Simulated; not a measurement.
Start from `FC(F)(Br)I` and change one atom or group to get `FC(F)I`.

PBE0-D4/def2-TZVP geometries, multiplicity 1.

Elements past krypton have def2 core potentials. Scalar relativity is left out up to krypton.

```tsv
property	`FC(F)(Br)I`
LUMO energy (ωB97M-V/def2-TZVPP) / eV	-0.23
zero-point energy (PBE0-D4/def2-TZVP) / kJ/mol	30.3
HOMO–LUMO gap (PBE0/def2-TZVPP) / eV	5.72
HOMO energy (PBE0/def2-TZVPP) / eV	-7.99
size of the dipole moment (ωB97M-V/def2-TZVPP) / D	0.76
ideal-gas entropy at 298 K and 1 bar (rigid rotor, harmonic PBE0-D4/def2-TZVP) / J/(mol·K)	340
```

(1) What does the change do to each property? (Best estimate.)

## Answers

(1) The calculation gave: 
```json
{"property": "LUMO energy (ωB97M-V/def2-TZVPP) / eV", "`FC(F)I`": "0.60", "shift": "0.83"}
{"property": "zero-point energy (PBE0-D4/def2-TZVP) / kJ/mol", "`FC(F)I`": "58.8", "shift": "28.5"}
{"property": "HOMO–LUMO gap (PBE0/def2-TZVPP) / eV", "`FC(F)I`": "6.56", "shift": "0.84"}
{"property": "HOMO energy (PBE0/def2-TZVPP) / eV", "`FC(F)I`": "-7.97", "shift": "0.02"}
{"property": "size of the dipole moment (ωB97M-V/def2-TZVPP) / D", "`FC(F)I`": "1.28", "shift": "0.52"}
{"property": "ideal-gas entropy at 298 K and 1 bar (rigid rotor, harmonic PBE0-D4/def2-TZVP) / J/(mol·K)", "`FC(F)I`": "302", "shift": "-38"}
```

Dipoles are sizes alone; their direction can turn.

Spin–orbit coupling is left out; it splits and shifts lone-pair levels of the heavy atoms by tenths of an eV.

Positive LUMOs are unbound, so they and the gaps depend on the basis.

Wall-clock times of runs on species here (5 atoms): PBE0-D4/def2-TZVPP single point (2 runs), 1.7 to 2.8 s each; B97M-V/def2-TZVPP single point (2 runs), 4.2 to 6.5 s each; wB97M-V/def2-TZVPP single point (2 runs), 5.5 to 11 s each; PBE0-D4/def2-TZVP relaxation (2 runs), 15 to 23 s each; PBE0-D4/def2-TZVP vibrational analysis (2 runs), 48 to 55 s each. They ran on 2 to 4 threads (processor not recorded). The program was a development build.
